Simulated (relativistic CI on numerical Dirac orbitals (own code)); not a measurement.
## Radial parameters of Po23+

Method of calculation: Dirac-Coulomb-Breit CI, separate exchange-only KLI orbitals for each configuration, QED by a radiative potential, unscaled Slater integrals (own radial code, finite nucleus).

Slater integrals F^k, G^k are unscaled and averaged over j, outside the closed core [Kr] 4d10; ζ comes from projecting the Hamiltonian with its Breit term on Σ l·s of the shell.

- 4f14 5p: ζ(5p) = 204680 cm⁻¹; <r>(5p) = 0.788, <r^2>(5p) = 0.6937 (bohr units).
- 4f13 5s2: ζ(4f) = 13843 cm⁻¹; <r>(4f) = 0.4049, <r^2>(4f) = 0.1912 (bohr units).
- 4f14 5d: ζ(5d) = 22517 cm⁻¹; <r>(5d) = 0.8648, <r^2>(5d) = 0.8394 (bohr units).

Averages of the first 10 configurations, taken without configuration mixing, which lowers the lowest level and can move excited configurations by several eV; other configurations of the list can lie among them:

| Configuration | Parity | States | Average energy above the lowest level (eV) |
| --- | --- | --- | --- |
| 4f14 5s | even | 2 | 0.3 |
| 4f14 5p | odd | 6 | 77.7 |
| 4f13 5s2 | odd | 14 | 62.2 |
| 4f14 5d | even | 10 | 176.3 |
| 4f12 5s 5p2 | even | 2730 | 283.1 |
| 4f13 5s 5p | even | 168 | 136.7 |
| 4f12 5s2 5p | odd | 546 | 205.5 |
| 4f13 5p2 | odd | 210 | 217.2 |
| 4f14 5f | odd | 14 | 277.5 |
| 4f12 5s 5d2 | even | 8190 | 488.4 |

Time and hardware: the calculation behind this took 3.2 s of wall time on one thread (processor not recorded).
